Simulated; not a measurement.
Saddle point of CH$_{6}$AlFOS, closed shell (CH₄AlFO ([CH3][Al]([OH])[F]) + H₂S → CH₄AlFS ([CH3][Al]([F])[SH]) + H₂O (still joined by a long Al–O bond); bonds formed: O2–H5; dative contacts that become bonds: Al1–S6; bonds broken: H5–S6; bonds weakened to dative contacts: Al1–O2), PBE0-D4/def2-TZVP structure:

Al1  (-0.344, 0.410, 0.356)
O2  (1.232, 1.244, 0.057)
C3  (-1.192, -0.505, -1.123)
F4  (-1.225, 1.285, 1.460)
H5  (1.646, 0.265, 0.938)
S6  (1.153, -1.000, 1.662)
H7  (1.372, 2.157, 0.318)
H8  (-0.464, -1.014, -1.761)
H9  (-1.742, 0.200, -1.755)
H10  (-1.910, -1.253, -0.773)
H11  (1.474, -1.788, 0.622)
(Å)

Energies are electronic, without zero-point energy. Barriers and step energies count from the start structure reached by relaxing down the imaginary mode; all methods use the PBE0-D4 structures, on which another method's saddle can fall below an end. Program: an electronic-structure code. Basis: def2-TZVPP, with def2-QZVPP for the basis limit. Cores are frozen in the correlated methods. B3LYP uses VWN-RPA correlation. Extrapolation: Hartree–Fock as exp(−7.88 √X), correlation as X^−2.97.

| method | barrier (eV) | step energy (eV) |
| --- | --- | --- |
| SPW92 | -0.027 | -0.316 |
| PBE-D4 | ? | -0.241 |
| BLYP-D4 | 0.307 | -0.129 |
| r2SCAN-D4 | ? | -0.249 |
| B97M-V | 0.361 | -0.264 |
| PBE0-D4 | 0.268 | -0.289 |
| B3LYP-D4 | 0.376 | -0.178 |
| r2SCAN0-D4 | ? | -0.286 |
| BHLYP-D4 | 0.503 | -0.223 |
| CAM-B3LYP-D4 | 0.404 | -0.188 |
| wB97X-V | 0.410 | -0.227 |
| wB97M-V | 0.402 | -0.245 |
| B2PLYP | 0.397 | -0.196 |
| PBE-QIDH | 0.346 | -0.294 |
| RPA on PBE | 0.445 | -0.160 |
| HF | 0.808 | -0.239 |
| MP2 | 0.364 | -0.236 |
| CCSD | 0.506 | -0.222 |
| CCSD(T) | 0.430 | -0.228 |

Task: Fill in the withheld barriers. (An estimate is asked for; the value comes from the calculation.)

Result: Computed: r2SCAN-D4 0.237; r2SCAN0-D4 0.314; PBE-D4 0.166 eV. Each is the energy of the saddle less that of the start structure, by the same method.

For comparison, the barrier by CCSD(T) at an estimated basis limit (MP2 extrapolated from triple and quadruple zeta, plus CCSD(T) − MP2 in triple zeta) is 0.420 eV.

T1 diagnostic: at most 0.012.

Labels in which every atom is bracketed show which atoms are joined, not bond orders.

For scale, one of the runs: CCSD(T)/def2-TZVPP, 261 basis functions, launched by `dft run in.yaml --threads 8 --pin off --events-out ev --progress --plain --max-ram 19148MiB`. The run took 100 s on 8 CPU threads of an Arm Neoverse V1 (shared host), with 6.1 GiB of host memory at its peak.
